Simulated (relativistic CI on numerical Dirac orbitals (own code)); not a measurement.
Radial Dirac CI calculation of W⁶⁺.

Command:

```sh
python run_levels.py task.json out
```

Input:

```
atom W  Z=74  charge=6  electrons=68
nucleus A=184  rms_radius_fm=5.9024
hamiltonian dirac-coulomb  breit=on  qed=on  c_scale=1
orbitals kli  potential=per-configuration
slater_scale 1
correlation none
mixing on
grid step=0.0125 r_max=28.7
scf mixing=0.4 start=green max_iterations=150 tolerance=2e-08 node_fill=0.05
configurations
  [Xe] 4f14
end
```

Output:

```
SCF 1: [Xe] 4f14
 iter      energy (Ha)   residual   last orbital (Ha)
    1    -16044.639935   4.74e+00     -9.20257
    2    -16139.338136   1.53e+00     -6.04009
    3    -16147.083281   3.87e-01     -4.68066
    4    -16148.404342   1.97e-01     -4.77988
    5    -16148.402060   2.08e-01     -4.79367
    6    -16148.563624   1.96e-02     -4.68597
    7    -16148.561021   6.59e-03     -4.68363
    8    -16148.559911   2.52e-04     -4.69913
    9    -16148.559978   4.87e-04     -4.69930
   10    -16148.559931   3.26e-04     -4.69928
   11    -16148.559885   1.09e-04     -4.69919
   12    -16148.559865   7.63e-07     -4.69913
   13    -16148.559865   1.16e-07     -4.69913
   14    -16148.559865   1.08e-08     -4.69913
orbital energies (Ha): 4p3/2 -18.2871  4d3/2 -12.4426  4d5/2 -11.9872  4f5/2 -4.6603  4f7/2 -4.5777  5s -6.1800  5p1/2 -5.0930  5p3/2 -4.6991
configuration averages (Ha): Dirac-Coulomb, Breit, QED
  5p6                         -16148.559865   17.177300   11.663047
levels: no., configuration, term, J, E (cm-1), weight
   1 5p6                    1S   0                0.0  1.00
lowest total energy -16119.719517 Ha
end: converged
```

Against the reference input this run has: nuclear radius 5.9024 fm. The reference run ends at -16120.148416 Ha with Breit and QED terms. With a changed speed of light or nuclear radius the levels are not those of the real ion, and the QED model is not rescaled.
